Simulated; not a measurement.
Lu, configuration [Xe] 4f14 5d1 6s2.

Calculated with a radial shooting solver on a logarithmic mesh with Libxc functionals: Dirac Kohn-Sham, PBE, spin-unpolarised, spherical densities, finite nucleus; open shells fill j = l - 1/2 first; Fermi nuclear charge, rms radius 5.37 fm.

Energy parts (eV):
| part | energy |
|---|---|
| total | -396720.41 |
| kinetic | 442076.57 |
| electron-nucleus | -986464.20 |
| Hartree | 155887.93 |
| exchange-correlation | -8220.72 |

Orbitals (lengths in bohr, moments of r in powers of bohr; <r^-3> diverges for s and p1/2):
orbital	occ.	eigenvalue (eV)	<r^-3>	<r^4>	small-component weight
1s1/2	2	-63143.43	-	7.076e-07	7.11e-02
2s1/2	2	-10742.17	-	0.0001076	1.60e-02
2p1/2	2	-10254.56	-	0.00006533	1.61e-02
2p3/2	4	-9137.085	14150	0.00009203	1.46e-02
3s1/2	2	-2434.203	-	0.004025	5.22e-03
3p1/2	2	-2218.137	-	0.003580	5.16e-03
3p3/2	4	-1979.786	3144	0.004618	4.75e-03
3d3/2	4	-1612.489	539.7	0.003187	4.63e-03
3d5/2	6	-1560.449	465.5	0.003446	4.52e-03
4s1/2	2	-484.4264	-	0.09706	1.69e-03
4p1/2	2	-396.3824	-	0.1077	1.61e-03
4p3/2	4	-342.1566	715.3	0.1396	1.45e-03
4d3/2	4	-197.2938	106.1	0.1887	1.26e-03
4d5/2	6	-187.3936	89.64	0.2054	1.22e-03
5s1/2	2	-60.7442	-	3.599	3.45e-04
5p1/2	2	-36.4398	-	6.176	2.72e-04
5p3/2	4	-29.5710	88.27	8.757	2.32e-04
4f5/2	6	-10.2913	14.29	1.458	7.76e-04
4f7/2	8	-8.7691	13.58	1.689	7.55e-04
6s1/2	2	-4.6081	-	377.6	3.39e-05
5d3/2	1	-1.8670	3.583	274.1	6.56e-05
5d5/2	0	-1.5550	2.768	362.7	5.83e-05

The highest occupied level is 5d3/2 at -1.867 eV. For comparison, the ionisation energy in NIST's Atomic Spectra Database is 5.426 eV (measured). In exact Kohn-Sham theory the highest level is minus the ionisation energy, but local and semilocal functionals leave it too shallow, through self-interaction and a potential that decays too fast; potentials with the right tail come closer. Summed over all electrons, <r^2> = 73.93 bohr^2, which gives a Langevin (diamagnetic) susceptibility term of -58.6 x 10^-6 cm^3/mol.

Beside tabulated values, note that spin-unpolarised runs miss the spin-polarisation part of the exchange energy of open shells.

The run behind this took 0.26 s of wall time on one thread (processor not recorded).
